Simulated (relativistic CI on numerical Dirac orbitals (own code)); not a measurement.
**One change at a time: At76+**

Base calculation: Dirac-Coulomb-Breit CI, orbitals from a KLI potential per configuration, a model potential for QED, unscaled Slater integrals.

Configurations in the expansion (outside the closed core 1s2): 2s2.2p5, 2s.2p6, 2s2.2p4.3s, 2p6.3s, 2s2.2p4.3p, 2p6.3p, 2s2.2p4.3d, 2p6.3d, 2s.2p5.3s, 2s.2p5.3p, 2s.2p5.3d, 2s2.2p4.4s, 2s2.2p4.4p, 2s2.2p4.4d, 2s2.2p4.4f, 2s2.2p3.3s2. Levels of other configurations are missing.

The lowest level and the first level of each name with at least 55 % of one term (blank where a level has no safe partner in the second run):

```tsv
Level	Base (eV)	Shift (eV)
2s2.2p5 2P°_3/2	0.0	0.0
2s2.2p5 2P°_1/2	2664.8	-1.3
2s.2p6 2S_1/2	3265.0	+27.7
2s2.2p4.3s 4P_5/2	11185.1	-3.9
2s2.2p4.3s 2P_3/2	11198.5	-3.9
2s2.2p4.3s 2S_1/2	11265.8	-3.9
2s2.2p4.3p 2P°_1/2	11432.9	+4.3
2s2.2p4.3p 4D°_7/2	12111.7	+3.9
2s2.2p4.3d 2D_3/2	12365.2	+5.7
2s2.2p4.3d 4F_9/2	12456.3	+5.2
2s2.2p4.3d 2P_1/2	12473.7	+5.2
2s2.2p4.3s 4P_3/2	13865.4	-5.1
2s2.2p4.3s 2P_1/2	13877.2	-5.1
2s2.2p4.3s 2D_5/2	13885.1	-5.1
2s2.2p4.3s 2D_3/2	13893.4	-5.1
2s.2p5.3s 4P°_5/2	14380.0	+24.1
2s.2p5.3s 2P°_3/2	14414.7	+24.0
2s.2p5.3s 2P°_1/2	14494.8	+24.0
2s.2p5.3p 2D_3/2	14663.2	+32.2
2s2.2p4.3p 2F°_7/2	14807.8	+2.7
2s2.2p4.3d 4D_1/2	14958.7	+4.4
2s2.2p4.3d 4F_5/2	14976.8	+4.5
```

At this charge energies of transitions that change n are usually good to better than 1 %, and those within a shell (Δn = 0) to a few per cent.

Q: One thing was changed in a second run, which moved the levels as shown. Which?
A. Breit term removed
B. QED terms removed
C. configuration mixing switched off
D. P86 correlation estimate

A: B. QED terms removed. QED shifts follow the density of s (and p1/2) electrons at the nucleus, so configurations move by their count of such electrons; where none moves, the smaller shifts of p3/2 electrons and of j = l + 1/2 against j = l − 1/2 set the pattern.

LS names give the leading component of a level, which can be under half, so a name can repeat, a term be missing and a line seem to break the LS rules.

Cost: of two timed runs behind this, the shorter needed 0.35 s of wall time and the longer 0.67 s, on one thread (processor not recorded).
